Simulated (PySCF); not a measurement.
Isomers of C2H12N2Si2. Method: PBE0-D3(BJ)/def2-SVP geometry optimisation, gas phase in PySCF 2.14.0. Energies are electronic, without zero-point or thermal terms, for one conformer each. No frequencies were run at this level. Point groups hold within 0.08 Å.

Question: Rank from lowest to highest electronic energy at this level (kcal/mol).
A. `[CH3:1][NH:2][Si@@H:3]([NH2:4])[CH2:5][SiH3:6]` with C1–N2–Si3–N4 145°, N2–Si3–N4–H 156° and -59°, N2–Si3–C5–Si6 29°
B. `[CH3:1][Si:2]([NH2:3])([NH2:4])[CH2:5][SiH3:6]` with C1–Si2–N3–H 36° and 180°, C1–Si2–N4–H -83° and 61°, C1–Si2–C5–Si6 66°

Answer: B (0.0), A (17.0).

```csv
SMILES,E (Eh),E rel (kcal/mol),dipole (D),point group,"A, B, C (MHz)"
C[Si](N)(N)C[SiH3],-771.22242,0.0,1.15,C1,"3297, 1293, 1237"
CN[Si@@H](N)C[SiH3],-771.19539,17.0,1.76,C1,"2468, 1661, 1079"
```

How do the relative energies change in single points at PBE0/pcSseg-1 (no added dispersion term) on the same geometries?

```tsv
SMILES	PBE0-D3(BJ)/def2-SVP (kcal/mol)	PBE0/pcSseg-1 (kcal/mol)	shift
C[Si](N)(N)C[SiH3]	0.0	0.0	0.0
CN[Si@@H](N)C[SiH3]	17.0	18.2	+1.2
```

Each column counts from its own lowest isomer. The order is unchanged; the largest shift is 1.2 kcal/mol.

Wall times with 18 atoms in the input: PBE0/pcSseg-1 NMR shielding (2 runs), 31 to 39 s each; PBE0-D3(BJ)/def2-SVP geometry optimisation (2 runs), 93 s to 2.6 min each. They ran on one thread (processor not recorded). This isn't a like-for-like benchmark.
